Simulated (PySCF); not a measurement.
Here is a job for PySCF.
```python
from pyscf import gto, scf, dft
from pyscf.hessian import thermo

mol = gto.Mole()
mol.atom = '''
    O    -0.00000000   -0.00000000   -0.11649608
    H     0.00000000    0.00000000    0.93196863
'''
mol.basis = '6-31g'
mol.charge = 1
mol.spin = 2
mol.verbose = 3
mol.build()

mf = dft.UKS(mol)
mf.xc = 'pbe0'
mf.kernel()
hess = mf.Hessian().kernel()
freq = thermo.harmonic_analysis(mf.mol, hess)
thermo.dump_normal_mode(mf.mol, freq)
th = thermo.thermo(mf, freq['freq_au'], 298.15, 101325)
thermo.dump_thermo(mf.mol, th)
```

### Question
Predict the nuclear repulsion energy from PBE0/6-31G, frequencies in PySCF.

### Answer
4.0377 Eh

### Question
Estimate the Mulliken (on the basis functions themselves) charges in atom order that PBE0/6-31G, frequencies returns for this input.

### Answer
O1 0.43, H2 0.57

### Question
Give the zero-point energy at the level PBE0/6-31G, frequencies.

### Answer
4.2 kcal/mol

These values belong to the state on which the SCF converged, which isn't shown to be the lowest.
